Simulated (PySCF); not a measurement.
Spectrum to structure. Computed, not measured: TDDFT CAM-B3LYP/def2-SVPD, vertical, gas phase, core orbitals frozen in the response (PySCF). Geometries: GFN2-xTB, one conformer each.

```tsv
state	E (eV)	f	main configurations (H = HOMO, L = LUMO)
S1	6.46	0.0022	H-1→L (43%), H-1→L+7 (20%)
S2	6.61	0.025	H→L (36%), H-2→L (21%), H-3→L (10%)
S3	6.86	0.0011	H→L+5 (15%), H→L+3 (15%), H-2→L+5 (11%)
S4	7.01	0.010	H-3→L (41%), H-1→L+5 (9%)
S5	7.16	0.368	H→L (46%), H-2→L (43%)
S6	7.39	0.016	H→L+1 (69%), H-2→L+1 (10%)
S7	7.59	0.013	H-1→L+1 (28%), H-1→L (18%), H-1→L+7 (17%)
S8	7.61	0.014	H-1→L+1 (34%), H-1→L (14%), H-1→L+2 (13%)
```

Orbital energies (eV): HOMO-3 -10.47, HOMO-2 -9.34, HOMO-1 -9.24, HOMO -9.07, LUMO 0.72, LUMO+1 1.16, LUMO+2 1.69.

**Question.** Which structure fits? All have the formula C5H8Si.
A. `C=CC#C[SiH2]C`
B. `[SiH]1(C)C=CC=C1`
C. `CC1=CC=C[SiH2]1`
D. `C#CCC(=C)[SiH3]`

**Answer.** D. Its S1, at 6.46 eV, is the highest among the candidates; the nearest of the others has S1 at 5.16 eV. S1 is HOMO-1→LUMO (43%), HOMO-1→LUMO+7 (20%). Löwdin shares by element: HOMO carbon 83% or more (atoms not listed hold the other 17%); LUMO carbon 57% or more, silicon 8%, hydrogen 6% or more (atoms not listed hold the other 29%). At the same level the other candidates give, for their lowest levels:
- `C=CC#C[SiH2]C`: 5.16 eV (f 0.000); 5.36 eV (f 0.315); 5.79 eV (f 0.001); 6.89 eV (f 0.001); 7.27 eV (f 0.736); T1 3.37 eV; HOMO -8.32, LUMO -0.09 eV
- `C[SiH]1C=CC=C1`: 4.41 eV (f 0.054); 5.60 eV (f 0.000); 6.15 eV (f 0.010); 6.52 eV (f 0.001); 6.71 eV (f 0.037); T1 2.64 eV; HOMO -7.84, LUMO -0.29 eV
- `CC1=CC=C[SiH2]1`: 4.28 eV (f 0.078); 5.62 eV (f 0.000); 6.02 eV (f 0.001); 6.14 eV (f 0.003); 6.39 eV (f 0.002); T1 2.58 eV; HOMO -7.61, LUMO -0.19 eV

Conformer computed: `[CH:1]#[C:2][CH2:3][C:4](=[CH2:5])[SiH3:6]`: C2–C3–C4–C5 -115°.
Triplets come from the Tamm–Dancoff approximation.

Timing: 4 timed runs behind this (TDDFT CAM-B3LYP/def2-SVPD; inputs of 14 atoms) took 39 to 73 s of wall time each, on one thread of various Arm Neoverse and Intel Xeon processors (where recorded). Some hosts were shared with other jobs.
